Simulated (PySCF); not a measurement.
PySCF input for C4H8O2, SMILES CO[C@@H]1C[C@H]1O, PBE0/def2-TZVP. Geometry: B3LYP-D3(BJ)/def2-SVP. The values are those of a single conformer.

```python
import numpy as np
from pyscf import gto, scf, dft, lo
from pyscf.data import radii
from pyscf.prop.polarizability import rks as pol

mol = gto.M(
    atom='''
    C     2.37897816   -0.31674833    0.44343582
    O     1.07770665   -0.84004880    0.33110837
    C     0.19697724    0.01180013   -0.31646662
    C    -0.46374491    1.13683351    0.45827043
    C    -1.23841417   -0.09856691    0.04020752
    O    -2.15053841   -0.02719381   -1.00789901
    H     2.83587919   -0.13349119   -0.54909311
    H     2.99010230   -1.05627230    0.98049074
    H     2.39283482    0.63684245    1.00630511
    H     0.41690623    0.20853010   -1.37659200
    H    -0.21017043    1.23986588    1.51704688
    H    -0.66967490    2.06747463   -0.07782214
    H    -1.46420234   -0.82296264    0.83588588
    H    -2.95179887    0.39804358   -0.67457914
    ''',
    basis='def2-TZVP',
    charge=0,
    spin=0,
    max_memory=1600,
    verbose=4,
)
mf = dft.RKS(mol, xc='pbe0').density_fit(auxbasis='def2-universal-jkfit')
mf.grids.level = 3
mf.conv_tol = 1e-10
mf.max_cycle = 100
mf.kernel()
mf.analyze()

# [left out here: the lines that compute and print the populations, bond orders, multipoles, ESP charges and polarizability]
```

It prints:

```
PySCF version 2.14.0

[INPUT] verbose = 4
[INPUT] num. atoms = 14
[INPUT] num. electrons = 48
[INPUT] charge = 0
[INPUT] spin (= nelec alpha-beta = 2S) = 0
[INPUT] symmetry False subgroup None
[INPUT] Mole.unit = angstrom
[INPUT] Symbol           X                Y                Z      unit          X                Y                Z       unit  Magmom
[INPUT]  1 C      2.378978160000  -0.316748330000   0.443435820000 AA    4.495617178722  -0.598567594113   0.837972253622 Bohr   0.0
[INPUT]  2 O      1.077706650000  -0.840048800000   0.331108370000 AA    2.036570411122  -1.587462163270   0.625704136851 Bohr   0.0
[INPUT]  3 C      0.196977240000   0.011800130000  -0.316466620000 AA    0.372233036373   0.022299013934  -0.598035239367 Bohr   0.0
[INPUT]  4 C     -0.463744910000   1.136833510000   0.458270430000 AA   -0.876350871561   2.148303983128   0.866005603687 Bohr   0.0
[INPUT]  5 C     -1.238414170000  -0.098566910000   0.040207520000 AA   -2.340263610081  -0.186264464845   0.075981200948 Bohr   0.0
[INPUT]  6 O     -2.150538410000  -0.027193810000  -1.007899010000 AA   -4.063928615258  -0.051388853183  -1.904653090120 Bohr   0.0
[INPUT]  7 H      2.835879190000  -0.133491190000  -0.549093110000 AA    5.359034991453  -0.252261789142  -1.037635594786 Bohr   0.0
[INPUT]  8 H      2.990102300000  -1.056272300000   0.980490740000 AA    5.650474431432  -1.996065359964   1.852858966272 Bohr   0.0
[INPUT]  9 H      2.392834820000   0.636842450000   1.006305110000 AA    4.521802471123   1.203457814997   1.901641055650 Bohr   0.0
[INPUT] 10 H      0.416906230000   0.208530100000  -1.376592000000 AA    0.787838594325   0.394064777728  -2.601381865267 Bohr   0.0
[INPUT] 11 H     -0.210170430000   1.239865880000   1.517046880000 AA   -0.397164552182   2.343006944393   2.866803121326 Bohr   0.0
[INPUT] 12 H     -0.669674900000   2.067474630000  -0.077822140000 AA   -1.265502153495   3.906960820186  -0.147062531028 Bohr   0.0
[...]
MO #230 energy= 22.4391634669672   occ= 0
MO #231 energy= 22.6861982574918   occ= 0
MO #232 energy= 22.7632698864641   occ= 0
MO #233 energy= 43.96590355337     occ= 0
MO #234 energy= 44.2012767540525   occ= 0
 ** Mulliken pop on meta-lowdin orthogonal AOs  **
 ** Mulliken pop  **
pop of  0 C 1s            1.99991
pop of  0 C 2s            1.02321
pop of  0 C 3s            0.00375
pop of  0 C 4s            0.00127
pop of  0 C 5s            0.00008
pop of  0 C 2px           0.83620
pop of  0 C 2py           1.09598
pop of  0 C 2pz           1.13406
pop of  0 C 3px           0.00591
pop of  0 C 3py           0.00403
pop of  0 C 3pz           0.00327
pop of  0 C 4px           0.00050
pop of  0 C 4py           0.00029
pop of  0 C 4pz           0.00036
pop of  0 C 3dxy          0.00210
pop of  0 C 3dyz          0.00147
pop of  0 C 3dz^2         0.00146
pop of  0 C 3dxz          0.00297
pop of  0 C 3dx2-y2       0.00231
pop of  0 C 4dxy          0.00029
pop of  0 C 4dyz          0.00013
pop of  0 C 4dz^2         0.00011
pop of  0 C 4dxz          0.00012
pop of  0 C 4dx2-y2       0.00008
pop of  0 C 4f-3          0.00040
pop of  0 C 4f-2          0.00028
pop of  0 C 4f-1          0.00009
pop of  0 C 4f+0          0.00041
pop of  0 C 4f+1          0.00045
pop of  0 C 4f+2          0.00046
pop of  0 C 4f+3          0.00020
pop of  1 O 1s            1.99995
pop of  1 O 2s            1.60769
pop of  1 O 3s            0.00499
pop of  1 O 4s            0.00055
pop of  1 O 5s            0.00004
pop of  1 O 2px           1.29105
pop of  1 O 2py           1.65668
pop of  1 O 2pz           1.78566
pop of  1 O 3px           0.00505
pop of  1 O 3py           0.00362
pop of  1 O 3pz           0.00639
pop of  1 O 4px           0.00016
pop of  1 O 4py           0.00036
pop of  1 O 4pz           0.00036
pop of  1 O 3dxy          0.00295
pop of  1 O 3dyz          0.00258
pop of  1 O 3dz^2         0.00183
pop of  1 O 3dxz          0.00076
pop of  1 O 3dx2-y2       0.00154
pop of  1 O 4dxy          0.00012
pop of  1 O 4dyz          0.00017
pop of  1 O 4dz^2         0.00018
pop of  1 O 4dxz          0.00008
pop of  1 O 4dx2-y2       0.00005
pop of  1 O 4f-3          0.00019
pop of  1 O 4f-2          0.00013
pop of  1 O 4f-1          0.00006
pop of  1 O 4f+0          0.00012
pop of  1 O 4f+1          0.00018
pop of  1 O 4f+2          0.00009
pop of  1 O 4f+3          0.00010
pop of  2 C 1s            1.99991
pop of  2 C 2s            0.94196
pop of  2 C 3s            0.00416
pop of  2 C 4s            0.00093
pop of  2 C 5s            0.00013
pop of  2 C 2px           0.91968
pop of  2 C 2py           0.97902
pop of  2 C 2pz           1.03218
pop of  2 C 3px           0.00446
pop of  2 C 3py           0.00450
pop of  2 C 3pz           0.00490
pop of  2 C 4px           0.00063
pop of  2 C 4py           0.00035
pop of  2 C 4pz           0.00064
pop of  2 C 3dxy          0.00194
pop of  2 C 3dyz          0.00227
pop of  2 C 3dz^2         0.00226
pop of  2 C 3dxz          0.00265
pop of  2 C 3dx2-y2       0.00256
pop of  2 C 4dxy          0.00034
pop of  2 C 4dyz          0.00023
pop of  2 C 4dz^2         0.00031
pop of  2 C 4dxz          0.00031
pop of  2 C 4dx2-y2       0.00034
pop of  2 C 4f-3          0.00042
pop of  2 C 4f-2          0.00054
pop of  2 C 4f-1          0.00019
pop of  2 C 4f+0          0.00090
pop of  2 C 4f+1          0.00032
pop of  2 C 4f+2          0.00017
pop of  2 C 4f+3          0.00025
pop of  3 C 1s            1.99991
pop of  3 C 2s            1.01469
pop of  3 C 3s            0.00268
pop of  3 C 4s            0.00119
pop of  3 C 5s            0.00008
pop of  3 C 2px           1.16191
pop of  3 C 2py           0.99724
pop of  3 C 2pz           1.10255
pop of  3 C 3px           0.00221
pop of  3 C 3py           0.00493
pop of  3 C 3pz           0.00382
pop of  3 C 4px           0.00031
pop of  3 C 4py           0.00039
pop of  3 C 4pz           0.00055
pop of  3 C 3dxy          0.00101
pop of  3 C 3dyz          0.00281
pop of  3 C 3dz^2         0.00129
pop of  3 C 3dxz          0.00076
pop of  3 C 3dx2-y2       0.00173
pop of  3 C 4dxy          0.00035
pop of  3 C 4dyz          0.00037
pop of  3 C 4dz^2         0.00043
pop of  3 C 4dxz          0.00021
pop of  3 C 4dx2-y2       0.00020
pop of  3 C 4f-3          0.00035
pop of  3 C 4f-2          0.00012
pop of  3 C 4f-1          0.00013
pop of  3 C 4f+0          0.00089
pop of  3 C 4f+1          0.00023
pop of  3 C 4f+2          0.00060
pop of  3 C 4f+3          0.00016
pop of  4 C 1s            1.99991
pop of  4 C 2s            0.93997
pop of  4 C 3s            0.00416
pop of  4 C 4s            0.00091
pop of  4 C 5s            0.00013
pop of  4 C 2px           0.89803
pop of  4 C 2py           1.07318
pop of  4 C 2pz           0.95933
pop of  4 C 3px           0.00518
pop of  4 C 3py           0.00416
pop of  4 C 3pz           0.00545
pop of  4 C 4px           0.00063
pop of  4 C 4py           0.00033
pop of  4 C 4pz           0.00051
pop of  4 C 3dxy          0.00356
pop of  4 C 3dyz          0.00250
pop of  4 C 3dz^2         0.00278
pop of  4 C 3dxz          0.00134
pop of  4 C 3dx2-y2       0.00206
pop of  4 C 4dxy          0.00020
pop of  4 C 4dyz          0.00021
pop of  4 C 4dz^2         0.00023
pop of  4 C 4dxz          0.00054
pop of  4 C 4dx2-y2       0.00025
pop of  4 C 4f-3          0.00038
pop of  4 C 4f-2          0.00032
pop of  4 C 4f-1          0.00037
pop of  4 C 4f+0          0.00011
pop of  4 C 4f+1          0.00057
pop of  4 C 4f+2          0.00079
pop of  4 C 4f+3          0.00021
pop of  5 O 1s            1.99995
pop of  5 O 2s            1.63122
pop of  5 O 3s            0.00507
pop of  5 O 4s            0.00081
pop of  5 O 5s            0.00004
pop of  5 O 2px           1.38695
pop of  5 O 2py           1.84833
pop of  5 O 2pz           1.61884
pop of  5 O 3px           0.00657
pop of  5 O 3py           0.00628
pop of  5 O 3pz           0.00319
pop of  5 O 4px           0.00026
pop of  5 O 4py           0.00034
pop of  5 O 4pz           0.00031
pop of  5 O 3dxy          0.00171
pop of  5 O 3dyz          0.00250
pop of  5 O 3dz^2         0.00252
pop of  5 O 3dxz          0.00378
pop of  5 O 3dx2-y2       0.00121
pop of  5 O 4dxy          0.00012
pop of  5 O 4dyz          0.00016
pop of  5 O 4dz^2         0.00016
pop of  5 O 4dxz          0.00013
pop of  5 O 4dx2-y2       0.00011
pop of  5 O 4f-3          0.00032
pop of  5 O 4f-2          0.00014
pop of  5 O 4f-1          0.00002
pop of  5 O 4f+0          0.00004
pop of  5 O 4f+1          0.00015
pop of  5 O 4f+2          0.00021
pop of  5 O 4f+3          0.00014
pop of  6 H 1s            0.89505
pop of  6 H 2s            0.00445
pop of  6 H 3s            0.00237
pop of  6 H 2px           0.00025
pop of  6 H 2py           0.00009
pop of  6 H 2pz           0.00081
pop of  7 H 1s            0.86473
pop of  7 H 2s            0.00528
pop of  7 H 3s            0.00247
pop of  7 H 2px           0.00029
pop of  7 H 2py           0.00044
pop of  7 H 2pz           0.00025
pop of  8 H 1s            0.89461
pop of  8 H 2s            0.00444
pop of  8 H 3s            0.00240
pop of  8 H 2px           0.00016
pop of  8 H 2py           0.00071
pop of  8 H 2pz           0.00030
pop of  9 H 1s            0.88213
pop of  9 H 2s            0.00533
pop of  9 H 3s            0.00281
pop of  9 H 2px           0.00034
pop of  9 H 2py           0.00025
pop of  9 H 2pz           0.00085
pop of  10 H 1s           0.86411
pop of  10 H 2s           0.00457
pop of  10 H 3s           0.00241
pop of  10 H 2px          0.00021
pop of  10 H 2py          0.00018
pop of  10 H 2pz          0.00071
pop of  11 H 1s           0.86417
pop of  11 H 2s           0.00492
pop of  11 H 3s           0.00241
pop of  11 H 2px          0.00018
pop of  11 H 2py          0.00062
pop of  11 H 2pz          0.00028
pop of  12 H 1s           0.87853
pop of  12 H 2s           0.00562
pop of  12 H 3s           0.00280
pop of  12 H 2px          0.00041
pop of  12 H 2py          0.00059
pop of  12 H 2pz          0.00050
pop of  13 H 1s           0.63899
pop of  13 H 2s           0.00800
pop of  13 H 3s           0.00595
pop of  13 H 2px          0.00090
pop of  13 H 2py          0.00181
pop of  13 H 2pz          0.00104
 [note: PySCF takes these on meta-Lowdin orbitals]
 ** Mulliken atomic charges  **
charge of    0C =     -0.12213
charge of    1O =     -0.37368
charge of    2C =      0.09054
charge of    3C =     -0.30412
charge of    4C =      0.09168
charge of    5O =     -0.52157
charge of    6H =      0.09698
charge of    7H =      0.12655
charge of    8H =      0.09738
charge of    9H =      0.10829
charge of   10H =      0.12781
charge of   11H =      0.12741
charge of   12H =      0.11155
charge of   13H =      0.34331
Dipole moment(X, Y, Z, Debye):  0.00446,  1.61744,  0.99284
Mulliken charges [-0.2184 -0.2639  0.0521 -0.2696  0.0139 -0.4245  0.1092  0.1374  0.1112
  0.0961  0.1235  0.1211  0.0997  0.3122] spin [0. 0. 0. 0. 0. 0. 0. 0. 0. 0. 0. 0. 0. 0.]
lowdin charges [-0.3605  0.1831 -0.3158 -0.227  -0.3366  0.0075  0.1039  0.1142  0.1038
  0.1397  0.1366  0.1346  0.1366  0.1799] spin [0. 0. 0. 0. 0. 0. 0. 0. 0. 0. 0. 0. 0. 0.]
meta_lowdin charges [-0.1221 -0.3737  0.0905 -0.3041  0.0917 -0.5216  0.097   0.1266  0.0974
  0.1083  0.1278  0.1274  0.1116  0.3433] spin [0. 0. 0. 0. 0. 0. 0. 0. 0. 0. 0. 0. 0. 0.]
IAO charges [-0.2013 -0.3806  0.0631 -0.3609  0.0651 -0.5436  0.1239  0.1569  0.1239
  0.1365  0.1567  0.1568  0.1399  0.3636] spin [0. 0. 0. 0. 0. 0. 0. 0. 0. 0. 0. 0. 0. 0.]
bond order C1-O2: Mayer 0.981, Wiberg (Lowdin) 1.508
bond order C1-C3: Mayer 0.018, Wiberg (Lowdin) 0.211
bond order O2-C3: Mayer 1.066, Wiberg (Lowdin) 1.504
bond order O2-C4: Mayer -0.006, Wiberg (Lowdin) 0.101
bond order C3-C4: Mayer 0.973, Wiberg (Lowdin) 1.218
bond order O2-C5: Mayer -0.019, Wiberg (Lowdin) 0.104
bond order C3-C5: Mayer 0.919, Wiberg (Lowdin) 1.220
bond order C4-C5: Mayer 0.975, Wiberg (Lowdin) 1.230
bond order C3-O6: Mayer -0.064, Wiberg (Lowdin) 0.104
bond order C4-O6: Mayer 0.009, Wiberg (Lowdin) 0.108
bond order C5-O6: Mayer 1.131, Wiberg (Lowdin) 1.618
bond order C1-H7: Mayer 0.969, Wiberg (Lowdin) 0.935
bond order C1-H8: Mayer 0.971, Wiberg (Lowdin) 0.936
bond order C1-H9: Mayer 0.968, Wiberg (Lowdin) 0.933
bond order C3-H10: Mayer 0.955, Wiberg (Lowdin) 0.828
bond order C4-H11: Mayer 0.935, Wiberg (Lowdin) 0.869
bond order C4-H12: Mayer 0.942, Wiberg (Lowdin) 0.871
bond order C5-H13: Mayer 0.969, Wiberg (Lowdin) 0.836
bond order C5-H14: Mayer 0.008, Wiberg (Lowdin) 0.104
bond order O6-H14: Mayer 0.891, Wiberg (Lowdin) 1.010
dipole / D [0.0045 1.6174 0.9928] traceless quadrupole (Buckingham) / D A [[ 8.3651 -2.5332 -2.8722]
 [-2.5332 -4.2372 -1.0892]
 [-2.8722 -1.0892 -4.1278]]
ESP charges [-0.2006 -0.3078  0.22   -0.6455  0.1447 -0.6065  0.0818  0.138   0.0969
  0.1187  0.233   0.212   0.0909  0.4244]
Isotropic polarizability 56.0171866754
Polarizability anisotropy 15.1263737159
 [note: in bohr^3; PySCF takes this anisotropy from the diagonal elements alone, so it depends on the axes. The off-diagonal elements (xy -2.97, xz 3.33, yz 0.64) make the rotationally invariant anisotropy larger]
```

The run converged.
